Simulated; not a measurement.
Reactions of FH2O3V, SMILES `[O]=[V]([OH])([OH])[F]`.

Program: an electronic-structure code. Geometries: PBE0-D4/def2-TZVP. ΔE: electronic, gas phase. CCSD(T)/CBS adds triple-zeta CCSD(T) − MP2 to the extrapolated MP2 energy (def2 sets, frozen cores). This one scheme is used for every species. Functionals use def2-TZVPP. For Ga, Ge, V outer-core shells are correlated without core-valence functions, which leaves a few kJ/mol of doubt a bond. Scalar relativity is left out up to krypton. One conformer a species, not always the lowest.

```csv
reaction,B97M-V (kcal/mol),CCSD(T)/CBS(def2) (kcal/mol)
`[O]=[V]([OH])([OH])[F]` + `C/N=C(/O)F` → `[O]=[V]([OH])([OH])[OH]` + `CN=C(F)F`,16.0,14.1
`[O]=[V]([OH])([OH])[F]` + HCl → `[O]=[V]([OH])([OH])[Cl]` + H–F,2.6,-0.8
`[O]=[V]([OH])([OH])[F]` + CH₄ → `[CH3][V](=[O])([OH])[OH]` + H–F,47.9,39.3
`[O]=[V]([OH])([OH])[F]` + CH₄ → `[CH3][V](=[O])([OH])[F]` + H₂O,35.8,30.2
`[O]=[V]([OH])([OH])[F]` + CH₃OH → `C[O][V](=[O])([OH])[OH]` + H–F,7.5,3.3
`[O]=[V]([OH])([OH])[F]` + `[NH2][Ga]([SH])[SH]` → `[NH2][V](=[O])([OH])[OH]` + `[F][Ga]([SH])[SH]`,10.8,10.3
`[O]=[V]([OH])([OH])[F]` + NH₃ → `[NH2][V](=[O])([OH])[OH]` + H–F,26.5,20.2
`[O]=[V]([OH])([OH])[F]` + H₂O → `[O]=[V]([OH])([OH])[OH]` + H–F,9.4,6.1
`[O]=[V]([OH])([OH])[F]` + `F[SiH](Cl)[GeH3]` → `[O]=[V]([OH])([OH])[Cl]` + `F[SiH](F)[GeH3]`,-8.6,-10.4
`[O]=[V]([OH])([OH])[F]` + H–F → `[O]=[V]([OH])([F])[F]` + H₂O,-7.4,-4.2
```

Largest T1 diagnostic: 0.033, for `[NH2][V](=[O])([OH])[OH]`, so its coupled-cluster energy is less sure.

Wall-clock times of runs on species here (2 to 11 atoms): PBE0-D4/def2-TZVPP single point (20 runs), 0.15 to 5.5 s each on 2 to 4 threads, plus one NVIDIA H100 GPU for one of the runs; PBE0-D4/def2-TZVP vibrational analysis (20 runs), 0.8 s to 3.3 min each on 2 to 4 threads, plus one NVIDIA H100 GPU for one of the runs. They ran on various AMD EPYC, Arm Neoverse and Intel Xeon processors (where recorded). Some hosts and some GPUs were shared with other jobs. The program was a development build.
